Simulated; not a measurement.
Frontier orbitals of C₃H₁₄BNSi₂, SMILES `BN([SiH2]C)[SiH](C)C`.

Z-matrix (Å, degrees):
```
Si
N 1 1.757
C 1 1.862 2 111.4
H 1 1.485 2 109.3 3 122.6
H 1 1.491 2 107.3 3 -120.1
B 2 1.406 1 116.8 3 -75.3
Si 2 1.761 1 121.3 3 103.2
H 3 1.093 1 110.8 2 -179.8
H 3 1.093 1 110.4 2 60.3
H 3 1.093 1 110.8 2 -59.6
H 6 1.199 2 120.7 1 178.5
H 6 1.204 2 119.3 1 -1.4
C 7 1.865 2 110.2 1 69.7
C 7 1.868 2 109.5 1 -52.2
H 7 1.486 2 106.6 1 -171.0
H 13 1.093 7 111.3 2 -61.4
H 13 1.093 7 110.6 2 178.7
H 13 1.093 7 110.8 2 59.0
H 14 1.093 7 110.4 2 -178.3
H 14 1.093 7 111.5 2 62.1
H 14 1.093 7 111.0 2 -58.7
```

Charge 0, multiplicity 1. The structure was optimised at the PBE0-D4/def2-TZVP level. It is one conformer, not always the lowest. Basis def2-TZVPP.

Orbital energies of one run (eV). Highest occupied ones, from the top: -6.70, -7.00, -7.54, -7.68, -7.83, -8.60, -8.93, -9.26, -9.67, -9.72, -9.98, -10.12, -10.16, -10.35. Empty: -1.19, 0.17, 0.25, 0.47, 0.80, 1.16.

(1) Which functional gave them?
A. r2SCANh
B. PBE0
C. revPBE
D. CAM-B3LYP

Results:

(1) C. HOMO energies: revPBE -6.70, CAM-B3LYP -9.31, PBE0 -7.97, r2SCANh -7.46 eV.

Wall times of runs on this molecule (21 atoms): PBE0-D4/def2-TZVPP single point, 9 s; PBE0-D4/def2-TZVP relaxation, 52 s. They ran on one NVIDIA H100 GPU, with 4 threads of AMD EPYC 7R13. The hosts and some GPUs were shared with other jobs. The program was a development build.
